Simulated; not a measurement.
Species: the hassium anion Hs0.5-. Configuration: [Rn] 5f14 7s(up 0.5, down 0.5) 6d(up 4, down 3.5) (fractional occupations, a model configuration). Calculated with a radial shooting solver on a logarithmic mesh with Libxc functionals: scalar-relativistic Kohn-Sham, PBE, spin-polarised, spherical densities, finite nucleus; Fermi nuclear charge, rms radius 5.97 fm (estimated from 0.836 A^(1/3) + 0.57 fm).

Radial electron density D(r) = 4 pi r^2 rho(r):

r (bohr),D(r) (e/bohr),spin D(r)
0.0006361,33.34,-0.00000632
0.0008759,47.39,-0.00000887
0.001197,65.26,-0.0000120
0.001648,87.92,-0.0000160
0.002251,113.1,-0.0000206
0.0031,139.0,-0.0000261
0.004236,158.9,-0.0000338
0.005833,167.1,-0.0000487
0.007969,160.0,-0.0000789
0.01097,145.1,-0.000130
0.01499,144.2,-0.000143
0.02065,175.1,0.000186
0.02821,216.2,0.00168
0.03884,215.7,0.00574
0.05307,180.5,0.0118
0.07308,194.6,0.0136
0.09984,220.5,0.00391
0.1375,165.2,-0.000861
0.1878,156.8,0.0189
0.2587,158.4,0.0137
0.3534,83.11,0.00381
0.4866,67.37,0.0510
0.6648,56.73,0.00863
0.9156,30.86,0.0270
1.251,16.84,0.220
1.723,7.983,0.297
2.353,3.594,0.191
3.241,1.451,0.0689
4.427,0.4411,0.0133
6.097,0.08557,0.000318
8.329,0.01102,-0.000436

D(r) has 5 maxima, at r = 0.00588, 0.0331, 0.0952, 0.226, 0.523 bohr, and minima at 0.0131, 0.0584, 0.164, 0.439 bohr, inside which lie 1.78, 10.54, 30.35, 63.00 electrons.

Run time: the run behind this took 0.51 s of wall time on one thread (processor not recorded).
